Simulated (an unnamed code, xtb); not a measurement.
**Isomers of C4H14BP in order of energy**

4 gas-phase structures of C4H14BP, from a drawn sample of its isomers (lower ones may exist). Each was relaxed with GFN2-xTB; where two conformers were screened, the lower at r2SCAN-D4/def2-SVP is listed:

A. `[BH3-][P@H+](C)C(C)C`, a singlet
B. `[BH3-][P+](C)(C)CC`, a singlet
C. `C[B@@H-]([PH3+])C(C)C`, a singlet
D. `CC[BH-]([PH3+])CC`, a singlet

Make a reasoned guess at their ranking by r2SCAN-D4/def2-SVP single-point energy.

Calculated order at r2SCAN-D4/def2-SVP: B (0.0), A (8.0), C (17.3), D (19.3) kcal/mol.

Energies above the lowest of each column, in kcal/mol; the last columns are at PBE0-D3(BJ)/def2-SVP geometries (a dash: not run or not comparable):

| structure | GFN2-xTB | HF/STO-3G | r2SCAN-D4/def2-SVP | PBE0-D3(BJ)/def2-SVP | CCSD(T)/def2-SVP + ΔMP2/def2-TZVPP |
| --- | --- | --- | --- | --- | --- |
| B | 0.0 | 0.0 | 0.0 | 0.0 | 0.0 |
| A | 0.5 | 10.0 | 8.0 | 7.7 | 8.4 |
| C | 18.6 | 20.6 | 17.3 | 16.0 | 17.0 |
| D | 19.1 | 21.5 | 19.3 | 17.0 | – |

Every level run on B puts it lowest or level with the lowest. Flexible structures stand in one conformer each, not always the lowest. Frequencies (GFN2-xTB) were run for A, B, C alone. The ΔMP2 step shifts differences by up to 6.6 kcal/mol, which makes them less sure. ΔMP2 is the change of the MP2 energy from the smaller to the larger basis.

Over these structures GFN2-xTB departs from r2SCAN-D4/def2-SVP by 3.0 kcal/mol on average once a common shift is removed. The r2SCAN-D4/def2-SVP energy: about 2.5 s on a shared host (unnamed code).

Hardware for the timed runs behind this: 4 threads of Arm Neoverse V1. The machines were shared with other jobs. The unnamed code was a development build.
